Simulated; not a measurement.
A geometry optimisation was started from the structure below. [HfI3]+ (intended: SMILES [I][Hf+]([I])[I]), all coordinates scaled by 1.25.

```xyz
4

Hf     0.0032    -0.0012     0.0211
I     -2.6979    -2.0691    -0.3529
I     -0.0613     3.0820    -1.4575
I      2.7560    -1.0116     1.7892
```
Charge +1, spin multiplicity 1.

Where does a relaxation with PBE0/def2-TZVP with def2 ECPs, restricted take it?

After 13 energy evaluations the energy has fallen by 610.2 kJ/mol and the intended bonds are there. The end point (C3v): minimum.

Final geometry:
```xyz
4

Hf    -0.2436     0.2330     0.5042
I     -1.8737    -1.5942    -0.4116
I      0.0478     2.1729    -1.2238
I      2.0694    -0.8116     1.1311
```

Spin–orbit coupling is left out, which matters for heavy atoms. Bonds are judged by distance (1.2 times the sum of covalent radii, 1.32 for bridging hydrogen, 1.5 where pieces are held stiffly; atoms across a flat four-ring of two O, N, S or halogen bridges, and doubly bridged s-block atoms, are not joined).
